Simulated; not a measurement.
Reactions of CH4F2Ge, SMILES `[CH3][GeH]([F])[F]`.

Calculated with an electronic-structure code (gas phase, PBE0-D4/def2-TZVP geometries, no zero-point term in ΔE). CCSD(T)/CBS is the MP2 limit (def2-TZVPP, def2-QZVPP) plus CCSD(T) − MP2 in def2-TZVPP, frozen cores. This one scheme is used for every species. Functionals use def2-TZVPP. For Br, Ge outer-core shells are correlated without core-valence functions, which leaves a few kJ/mol of doubt a bond. Scalar relativity is left out up to krypton. One conformer a species, not always the lowest.

```tsv
reaction	B2PLYP (eV)	r2SCAN-D4 (eV)	CCSD/CBS(def2) (eV)	MP2/CBS(def2) (eV)	CCSD(T)/CBS(def2) (eV)
`[CH3][GeH]([F])[F]` + `N=C=O` → `[CH3][GeH]([F])[N]=C=O` + H–F	0.24	0.28	0.14	0.09	0.14
`[CH3][GeH]([F])[F]` + `C=COC(C)F` → `[F][GeH]([F])[F]` + `C=COC(C)C`	-0.73	-0.70	-0.72	-0.82	-0.73
`[CH3][GeH]([F])[F]` + `B[SiH2]OCC` → `CC[O][GeH]([CH3])[F]` + `B[SiH2]F`	-0.15	-0.12	-0.18	-0.19	-0.18
`[CH3][GeH]([F])[F]` + `N#CC(F)Br` → `N#[C][GeH]([F])[F]` + `CC(F)Br`	-0.26	-0.22	-0.28	-0.26	-0.27
```

Largest T1 diagnostic: 0.018, for `N=C=O`.

Wall times of runs on species here: PBE0-D4/def2-TZVP vibrational analysis (11 runs), 1.2 s to 3.8 min each. They ran on 2 to 4 threads of various AMD EPYC, Arm Neoverse and Intel Xeon processors (where recorded), plus one NVIDIA H100 GPU for one of the runs. Some shared hosts and GPUs; development build.
